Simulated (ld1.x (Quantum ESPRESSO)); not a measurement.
An all-electron radial function and its pseudo partner (curium)

Columns: radius, all-electron u(r) and pseudo u(r) of the 6d shell (level -2.03 eV) of curium in the configuration [Xe] 4f14 5d10 5f7 6s2 6p6 6d1 7s2 7p0; PBEsol, scalar-relativistic, PAW scheme, ld1.x (Quantum ESPRESSO) 7.5.

```json
{"r (bohr)": "0.163", "all-electron": "-0.0442", "pseudo": "-0.0008"}
{"r (bohr)": "0.325", "all-electron": "-0.1041", "pseudo": "-0.0065"}
{"r (bohr)": "0.488", "all-electron": "0.1642", "pseudo": "-0.0213"}
{"r (bohr)": "0.650", "all-electron": "0.2561", "pseudo": "-0.0479"}
{"r (bohr)": "0.813", "all-electron": "0.1669", "pseudo": "-0.0879"}
{"r (bohr)": "0.975", "all-electron": "0.0040", "pseudo": "-0.1402"}
{"r (bohr)": "1.138", "all-electron": "-0.1644", "pseudo": "-0.2030"}
{"r (bohr)": "1.300", "all-electron": "-0.3064", "pseudo": "-0.2718"}
{"r (bohr)": "1.463", "all-electron": "-0.4161", "pseudo": "-0.3427"}
{"r (bohr)": "1.625", "all-electron": "-0.4939", "pseudo": "-0.4100"}
{"r (bohr)": "1.788", "all-electron": "-0.5456", "pseudo": "-0.4698"}
{"r (bohr)": "1.950", "all-electron": "-0.5763", "pseudo": "-0.5179"}
{"r (bohr)": "2.113", "all-electron": "-0.5913", "pseudo": "-0.5526"}
{"r (bohr)": "2.275", "all-electron": "-0.5946", "pseudo": "-0.5730"}
{"r (bohr)": "2.438", "all-electron": "-0.5896", "pseudo": "-0.5802"}
{"r (bohr)": "2.600", "all-electron": "-0.5788", "pseudo": "-0.5763"}
{"r (bohr)": "2.763", "all-electron": "-0.5640", "pseudo": "-0.5642"}
{"r (bohr)": "2.925", "all-electron": "-0.5466", "pseudo": "-0.5471"}
{"r (bohr)": "3.088", "all-electron": "-0.5273", "pseudo": "-0.5275"}
{"r (bohr)": "3.250", "all-electron": "-0.5072", "pseudo": "-0.5072"}
{"r (bohr)": "3.413", "all-electron": "-0.4863", "pseudo": "-0.4863"}
{"r (bohr)": "3.575", "all-electron": "-0.4653", "pseudo": "-0.4653"}
{"r (bohr)": "3.738", "all-electron": "-0.4442", "pseudo": "-0.4442"}
{"r (bohr)": "3.900", "all-electron": "-0.4233", "pseudo": "-0.4233"}
{"r (bohr)": "4.063", "all-electron": "-0.4026", "pseudo": "-0.4026"}
{"r (bohr)": "4.225", "all-electron": "-0.3824", "pseudo": "-0.3824"}
```

Problem. How many radial nodes do the two functions have?

Solution. The all-electron 6d function has n − l − 1 = 3 (the table is too coarse to show those close to the nucleus); the pseudo-wave has 0, since the states of the same l below it are removed with the core.

Problem. At about which radius was the pseudo-wave matched?

Solution. 3.25 bohr, where the columns begin to agree (steps of 0.16 bohr).

Problem. Is the pseudo-wave norm-conserving?

Solution. No, it belongs to a PAW set: the norm inside the radius is not constrained, and the difference is carried by the augmentation charge.

Run time: the calculation behind this needed 2.4 s on one thread (processor not recorded).
